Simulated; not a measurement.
C2H10O2W (SMILES C[O][WH4][O]C) moved off its minimum; all values from the program, cores frozen in correlated methods. Elements past Kr take the def2 small-core potentials, without spin–orbit coupling.
(charge 0, multiplicity 1)
```xyz
15

W     -0.0015     0.1581     0.0127
O     -1.7520     0.3603    -0.3097
C     -3.0763     1.0331    -0.0548
H     -3.0968     0.9567     1.0746
H     -3.2080     1.8630    -0.2946
H     -3.8226     0.1456    -0.3681
O      1.3493    -0.6801    -0.9317
C      2.6842    -1.1015    -1.0599
H      3.2651    -0.4994    -1.7505
H      3.2336    -0.8358    -0.1058
H      2.8233    -2.1015    -1.4208
H     -0.3888    -1.3343     1.1377
H     -0.3727     0.3466     1.9246
H      1.3688    -0.0861     1.3244
H      0.8320     1.5269     0.6859
```

Forces at MP2/def2-TZVPPD (eV/Å):

```tsv
atom	Fx	Fy	Fz
W1	3.868	-3.336	7.610
O2	-3.834	3.117	-1.748
C3	1.436	-18.408	6.555
H4	-0.240	0.440	-1.170
H5	-1.439	13.043	-4.972
H6	1.297	2.836	0.227
O7	0.265	0.037	-1.935
C8	1.623	1.398	1.555
H9	-0.604	0.495	-0.655
H10	-0.810	-1.071	-0.630
H11	-0.456	-0.735	0.380
H12	0.684	1.781	-1.337
H13	0.071	0.371	-2.331
H14	-1.295	0.217	-1.239
H15	-0.565	-0.184	-0.311
```

### Question
Give the forces (eV/Å), the total energy and the dipole at CCSD(T)/def2-TZVPPD.

### Answer

```
atom      Fx       Fy      Fz
----  ------  -------  ------
W1     3.839   -3.266   7.900
O2    -3.863    3.094  -1.851
C3     1.586  -18.262   6.455
H4    -0.265    0.442  -1.038
H5    -1.469   13.057  -4.962
H6     1.187    2.714   0.186
O7     0.304   -0.052  -2.096
C8     1.500    1.424   1.542
H9    -0.529    0.543  -0.721
H10   -0.733   -1.047  -0.535
H11   -0.434   -0.818   0.349
H12    0.636    1.661  -1.317
H13   -0.046    0.405  -2.284
H14   -1.158    0.192  -1.261
H15   -0.555   -0.086  -0.366
```
Energy -298.8142 hartree, dipole 3.52 D.

Doubts at one or more of the structures used: a restricted determinant that unrestricted orbitals would lower (CCSD(T)/def2-TZVPPD, MP2/def2-TZVPPD).
